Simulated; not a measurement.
Coulomb parameter of the 5f shell of the americium ion Am+ in the model configuration [Rn] 5f7 7s1, as a second difference U = [E(n + 0.25) + E(n - 0.25) - 2 E(n)] / (0.25)^2 with all orbitals relaxed. "Bare": the charge of the atom changes with n. "Screened": the 7s shell takes up the change at fixed total charge, which measures U(5f,5f) + U(7s,7s) - 2 U(5f,7s). Method: scalar-relativistic Kohn-Sham, SCAN, spin-unpolarised, spherical densities, finite nucleus; meta-GGA in the generalised Kohn-Sham scheme; Fermi nuclear charge, rms radius 5.9048 fm; computed with a radial shooting solver on a logarithmic mesh with Libxc functionals.

case,configuration,E - E(n) (eV)
start,[Rn] 5f7 7s1,0.000
bare +0.25,[Rn] 5f7.25 7s1,-1.858
bare -0.25,[Rn] 5f6.75 7s1,2.567
screened +0.25,[Rn] 5f7.25 7s0.75,0.135
screened -0.25,[Rn] 5f6.75 7s1.25,0.037

U(bare) = 11.345 eV, U(screened by 7s) = 2.740 eV, against the Slater integral F0(5f,5f) = 18.711 eV with frozen orbitals.

Run times: 5 timed runs behind this took 0.13 to 0.19 s of wall time each (median 0.15 s), on one thread (processor not recorded).
